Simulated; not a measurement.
Harmonic frequencies (cm⁻¹) at PBE0-D4/def2-TZVP from the program: 100, 241, 252, 393, 440, 584, 599, 1889, 2442.

Each molecule was computed in one conformer, which needn't be the lowest.

(1) Which molecule is it?
A. `[NH2][In]([OH])[SH]`
B. `[Br][InH2]`
C. `[SiH3][In]([Cl])[Cl]`
D. `[F][InH][SeH]`

Results:

(1) D.

Wall-clock times of runs on species here: PBE0-D4/def2-TZVP vibrational analysis (4 runs), 12 s to 1.9 min each. They ran on 2 to 4 threads of various AMD EPYC, Arm Neoverse and Intel Xeon processors. Shared hosts; development build.
